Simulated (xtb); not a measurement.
xtb was given this input:
```
$ xtb mol.xyz --gfn 0 --chrg 0 --uhf 0 --json

# file mol.xyz
13

C     -0.61420000     1.11590000     0.56410000
C     -0.09010000     0.02020000    -0.36040000
C      1.35060000    -0.34120000    -0.00900000
N     -0.92020000    -1.16670000    -0.18850000
H      0.00310000     2.00670000     0.48570000
H     -0.60020000     0.76100000     1.59070000
H     -1.63700000     1.37810000     0.30330000
H     -0.11220000     0.39990000    -1.40170000
H      1.72360000    -1.11430000    -0.67700000
H      1.39180000    -0.71630000     1.00970000
H      1.99300000     0.53090000    -0.09460000
H     -0.60270000    -1.91270000    -0.79820000
H     -1.88540000    -0.96140000    -0.42410000
```

Q: What partial charges in atom order does GFN0-xTB (xtb) give?

A: C1 -0.42, C2 0.44, C3 -0.42, N4 -1.13, H5 0.11, H6 0.16, H7 0.13, H8 0.00, H9 0.13, H10 0.16, H11 0.11, H12 0.37, H13 0.37

Q: Give the total energy at the level GFN0-xTB.

A: -14.2963 Eh

Q: Give the HOMO-LUMO gap at the level GFN0-xTB.

A: 7.21 eV
